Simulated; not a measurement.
Input file for `C=C[SiH2]I`:

```yaml
crystal:
  periodic: [false, false, false]
  atoms:
    - {symbol: C, position_ang: [0.131316, 1.559173, -0.275358]}
    - {symbol: C, position_ang: [0.464832, 0.295750, -0.525652]}
    - {symbol: Si, position_ang: [-0.116959, -1.096851, 0.542126]}
    - {symbol: I, position_ang: [-1.547756, -2.605035, -0.754589]}
    - {symbol: H, position_ang: [0.474926, 2.381002, -0.897146]}
    - {symbol: H, position_ang: [-0.503407, 1.827895, 0.564496]}
    - {symbol: H, position_ang: [1.095909, 0.076429, -1.384442]}
    - {symbol: H, position_ang: [1.006225, -1.924670, 1.043981]}
    - {symbol: H, position_ang: [-0.916586, -0.559893, 1.669483]}
basis:
  gaussian: {orbitals: def2-SVP}
correlation: {method: ccsd_t}
```

```sh
$ dft run in.yaml --threads 4 --pin off --events-out ev --progress --plain
```

Log, shortened:

```
Functional definition: HF
1048 factors; integrals over basis functions are off by at most 1.2e-3 eV
mean field evaluation 1: about -18069.2648 eV, gradient 2.3e1 eV
mean field evaluation 2: about -18069.3130 eV, gradient 2.3e1 eV
mean field evaluation 4: about -18071.1436 eV, gradient 2.4e0 eV
mean field evaluation 8: about -18071.1669 eV, gradient 3.2e-4 eV
mean field -18071.16691736 eV, -664.1031351360 hartree, gradient 1.4e-6 eV, S^2 0.000000; 0 other end points of the search recorded, 0 dependent functions left out
11 core orbitals not correlated: weight in the atoms' cores, before any rotation towards them, 1.000 or more for the frozen orbitals, at most 0.000 for the correlated occupied ones
reference -18071.16691736 eV, -664.1031351360 hartree; 17, 17 occupied and 69, 69 virtual orbitals, 1048 factors
second order -13.08359125 eV of doubles, -0.00000000 eV of singles
cycle   1  -13.88434687 eV  change   -8.0e-1 eV  update   8.6e-2
cycle   2  -14.29384271 eV  change   -4.1e-1 eV  update   2.8e-2
cycle   3  -14.36054726 eV  change   -6.7e-2 eV  update   1.1e-2
cycle   4  -14.35962117 eV  change    9.3e-4 eV  update   3.3e-3
cycle   5  -14.36009800 eV  change   -4.8e-4 eV  update   1.1e-3
cycle   6  -14.36024904 eV  change   -1.5e-4 eV  update   3.3e-4
cycle   7  -14.36026164 eV  change   -1.3e-5 eV  update   1.1e-4
cycle   8  -14.36029703 eV  change   -3.5e-5 eV  update   3.5e-5
perturbative correction -0.45902898 eV, -0.0168690038 hartree
Total energy: -18085.98624336 eV, -664.6477353218 hartree
```

It took 4.4 s on 4 threads of a server CPU on a shared host, with 0.42 GiB of host memory at the peak.

The correlation energy is -14.819 eV, 3.1 % of it from (T); the T1 diagnostic reads 0.0092.

Hardware used for the timed runs behind this: 4 threads of Arm Neoverse V1 (where recorded). Some machines were shared, and the program was a development build.
